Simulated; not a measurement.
Q: Species: the uranium ion U46+. Configuration: [Kr] 4d10. Calculated with a radial shooting solver on a logarithmic mesh with Libxc functionals: scalar-relativistic Kohn-Sham, LB94 model potential, spin-polarised, spherical densities, finite nucleus; Fermi nuclear charge, rms radius 5.8571 fm. Some entries of the table are withheld. Estimate them.

orbital,occ.,eigenvalue (eV),<1/r> (bohr^-1),r(max) (bohr)
1s,2,-118404.8,122.7,0.008123
2s,2,(1),(2),0.04827
2p,6,-20232.87,24.19,0.04123
3s,2,-7617.565,10.73,0.1364
3p,6,-6595.340,9.411,(3)
3d,10,-5716.088,8.725,(4)
4s,2,-3304.703,(5),0.2943
4p,6,-2943.122,4.479,0.3106
4d,10,-2599.127,4.155,(6)

A: 
(1) 2s eigenvalue (eV): -23897.16
(2) 2s <1/r> (bohr^-1): 28.93
(3) 3p r(max) (bohr): 0.1389
(4) 3d r(max) (bohr): 0.1135
(5) 4s <1/r> (bohr^-1): 4.999
(6) 4d r(max) (bohr): 0.3071

The calculation behind this took 0.19 s of wall time on one thread (processor not recorded).
